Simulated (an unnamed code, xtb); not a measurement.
Isomers of C3H7BN2Si in order of energy

12 gas-phase structures of C3H7BN2Si, from a drawn sample of its isomers (lower ones may exist). Each was relaxed with GFN2-xTB:

A. `Bc1c[nH]c([SiH3])n1`, a singlet
B. `Bc1nc([SiH3])c[nH]1`, a singlet
C. `Bc1cn([SiH3])cn1`, a singlet
D. `Bc1cncn1[SiH3]`, a singlet
E. `Bn1cncc1[SiH3]`, a singlet
F. `Bn1cnc([SiH3])c1`, a singlet
G. `Bn1ccnc1[SiH3]`, a singlet
H. `Bc1nccn1[SiH3]`, a singlet
I. `Bc1cnc([SiH3])[nH]1`, a singlet
J. `Bc1ncc([SiH3])[nH]1`, a singlet
K. `Bc1[nH]cnc1[SiH3]`, a singlet
L. `Bc1nc[nH]c1[SiH3]`, a singlet

Question: Make a reasoned guess at their ranking by r2SCAN-D4/def2-SVP single-point energy.

Answer: Calculated order at r2SCAN-D4/def2-SVP: E (0.0), F (2.4), G (2.4), D (4.3), H (8.6), C (10.9), I (12.5), K (13.1), J (14.6), B (16.1), L (16.6), A (18.0) kcal/mol. Less than 1 kcal/mol parts F and G; I and K; B and L, so the order within those pairs means little.

Energies above the lowest of each column, in kcal/mol; the last columns are at B3LYP-D3(BJ)/def2-SVP geometries and were run for some of them only (a dash: not run or not comparable):

```tsv
structure	GFN2-xTB	HF/STO-3G	r2SCAN-D4/def2-SVP	B3LYP-D3(BJ)/def2-SVP	CCSD(T)/def2-SVP + ΔMP2/def2-TZVPP
E	2.0	0.0	0.0	0.0	0.0
F	3.7	0.2	2.4	1.6	1.5
G	2.8	0.1	2.4	2.3	2.4
D	0.0	8.9	4.3	4.5	4.0
H	2.8	11.6	8.6	8.8	8.5
C	4.1	11.5	10.9	10.5	9.3
I	20.9	21.6	12.5	–	–
K	22.0	23.5	13.1	–	–
J	22.3	24.2	14.6	–	–
B	24.8	25.5	16.1	–	–
L	24.7	25.8	16.6	–	–
A	26.0	25.4	18.0	–	–
```

CCSD(T)/def2-SVP + ΔMP2/def2-TZVPP puts E lowest of those it was run on; GFN2-xTB picks D. Flexible structures stand in one conformer each, not always the lowest. Frequencies (GFN2-xTB) were run for C, D, E, F, G, H alone. ΔMP2 is the change of the MP2 energy from the smaller to the larger basis.

Over these structures GFN2-xTB departs from r2SCAN-D4/def2-SVP by 5.3 kcal/mol on average once a common shift is removed. The r2SCAN-D4/def2-SVP energy: about 10 s on a shared host. (unnamed code, xtb 6.7.1.)

Hardware used for the timed runs behind this: 2 threads of Intel Xeon at 2.5 GHz (Skylake/Cascade Lake). The machines were shared, and the unnamed code was a development build.
